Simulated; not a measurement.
Reaction (formal exchange of groups at a Ge–N bond): `C[N]([GeH3])[SiH2]F` + `B[SiH2]C` → `B[SiH2][CH2][GeH3]` + `CN[SiH2]F`

Computed with an electronic-structure code on PBE0-D4/def2-TZVP structures; ΔE is electronic, products minus reactants. CCSD(T)/CBS is the MP2 limit (def2-TZVPP, def2-QZVPP) plus CCSD(T) − MP2 in def2-TZVPP, frozen cores. For Ge outer-core shells are correlated without core-valence functions, which leaves a few kJ/mol of doubt a bond. Scalar relativity is left out up to krypton. Each species was taken in one conformer, which may not be the lowest.

`C[N]([GeH3])[SiH2]F`:

Z-matrix (Å, degrees):
```
C
N 1 1.459
H 1 1.094 2 110.5
H 1 1.096 2 111.1 3 -118.8
H 1 1.096 2 112.4 3 120.2
Ge 2 1.849 1 115.2 3 171.7
Si 2 1.698 1 120.4 3 -17.9
H 6 1.532 2 107.8 1 -179.4
H 6 1.540 2 107.6 1 -58.7
H 6 1.541 2 109.6 1 59.6
F 7 1.605 2 113.6 1 -78.9
H 7 1.483 2 109.1 1 38.1
H 7 1.480 2 108.8 1 163.0
```

`B[SiH2]C`:

Cartesian coordinates in Å:
```
B -1.782 -0.380 -0.355
Si 0.088 -0.561 0.359
C 1.274 0.824 -0.082
H -2.166 0.567 -0.979
H -2.576 -1.251 -0.148
H 0.638 -1.868 -0.117
H -0.028 -0.672 1.847
H 0.902 1.783 0.289
H 2.261 0.652 0.352
H 1.388 0.905 -1.165
```

`B[SiH2][CH2][GeH3]`:

Cartesian coordinates in Å:
```
B 0.873 2.615 -0.299
Si 0.019 0.953 0.442
C 0.172 -0.598 -0.600
Ge -0.689 -2.173 0.180
H 0.826 3.630 0.335
H 1.433 2.658 -1.356
H -1.429 1.258 0.662
H 0.604 0.699 1.794
H 1.230 -0.830 -0.757
H -0.267 -0.421 -1.586
H -2.192 -1.906 0.375
H -0.061 -2.490 1.549
H -0.519 -3.397 -0.739
```

`CN[SiH2]F`:

Cartesian coordinates in Å:
```
C -0.391 -0.272 -1.325
N 0.508 0.210 -0.297
Si 0.236 0.113 1.371
F -0.818 1.180 1.944
H -1.014 0.522 -1.752
H 0.160 -0.751 -2.139
H -1.061 -1.023 -0.900
H 1.215 0.843 -0.636
H 1.517 0.390 2.059
H -0.352 -1.212 1.675
```

| species | MP2/CBS(def2) energy (Eh) |
| --- | --- |
| `C[N]([GeH3])[SiH2]F` | -2562.55975 |
| `B[SiH2]C` | -356.03264 |
| `B[SiH2][CH2][GeH3]` | -2433.32424 |
| `CN[SiH2]F` | -485.26171 |

(1) Work out ΔE.

Largest T1 diagnostic among the species: 0.012.

## Answers

(1) ΔE = (-2433.32424) + (-485.26171) − (-2562.55975) − (-356.03264) = 0.00644 Eh = +16.9 kJ/mol. CCSD(T)/CBS gives +16.0 kJ/mol.

The D4 term adds +3.8 kJ/mol with B3LYP and +2.0 kJ/mol with PBE0; it sums over pairs of atoms, weighted by their polarisabilities, and B3LYP, whose exchange is more repulsive, gets the larger term.

B3LYP here is the variant with VWN-RPA as its local correlation; programs differ in this.

Wall times of runs on species here (10 to 13 atoms): PBE0-D4/def2-TZVPP single point (4 runs), 2.1 to 11 s each on 2 to 4 threads, plus one NVIDIA H100 GPU for one of the runs; MP2/def2-QZVPP single point (4 runs), 17 to 55 s each on 2 to 4 threads, plus one NVIDIA H100 GPU for one of the runs; CCSD(T)/def2-TZVPP single point (4 runs), 12 s to 5 min each on 2 to 4 threads, plus one NVIDIA H100 GPU for 2 of the runs; PBE0-D4/def2-TZVP relaxation (4 runs), 13 to 42 s each on 2 to 4 threads, plus one NVIDIA H100 GPU for one of the runs; PBE0-D4/def2-TZVP vibrational analysis (3 runs), 82 s to 3.2 min each on 2 threads, plus one NVIDIA H100 GPU for one of the runs. They ran on various AMD EPYC and Arm Neoverse processors (where recorded). Some hosts and some GPUs were shared, and the program was a development build.
